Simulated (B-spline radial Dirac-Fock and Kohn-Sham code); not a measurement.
Elastic scattering of 3.97 keV positrons by the Lv atom

Method: relativistic (Dirac) partial waves in the static field of the Dirac-Fock atom, without polarisation or absorption potentials. Computed with a radial finite-basis atomic code.

The run's input, task.json:

```json
{"items": [{
  "Z": 116,
  "q": 0,
  "cfg": [[1, 0, 2], [2, 0, 2], [2, 1, 6], [3, 0, 2], [3, 1, 6], [3, 2, 10], [4, 0, 2], [4, 1, 6], [4, 2, 10], [4, 3, 14], [5, 0, 2], [5, 1, 6], [5, 2, 10], [5, 3, 14], [6, 0, 2], [6, 1, 6], [6, 2, 10], [7, 0, 2], [7, 1, 4]],
  "A": 293,
  "rrms": 6.1226,
  "do": "elastic",
  "energies": [[3970.0, 1]],
  "theta": [0, 1, 2, 3, 5, 7, 10, 15, 20, 25, 30, 40, 50, 60, 70, 80, 90, 100, 110, 120, 130, 140, 150, 160, 170, 180]
}]}
```

Launch: `python xray2_run.py task.json out`

| θ (°) | dσ/dΩ (Å²/sr) |
| --- | --- |
| 0 | 111 |
| 1 | 97.9 |
| 2 | 69.5 |
| 3 | 43.9 |
| 5 | 16.4 |
| 7 | 6.81 |
| 10 | 2.41 |
| 15 | 0.769 |
| 20 | 0.348 |
| 25 | 0.187 |
| 30 | 0.112 |
| 40 | 0.0502 |
| 50 | 0.0269 |
| 60 | 0.0162 |
| 70 | 0.0106 |
| 80 | 0.00743 |
| 90 | 0.00547 |
| 100 | 0.00422 |
| 110 | 0.00338 |
| 120 | 0.00282 |
| 130 | 0.00242 |
| 140 | 0.00215 |
| 150 | 0.00196 |
| 160 | 0.00184 |
| 170 | 0.00177 |
| 180 | 0.00175 |

The total elastic cross section is 1.92 Å², the first transport cross section 0.0924 Å² and the second, weighted with (3/2) sin²θ, 0.182 Å². The mean deflection is ⟨1 − cos θ⟩ = 0.0481, and 1.0 % of the collisions scatter beyond 90°.
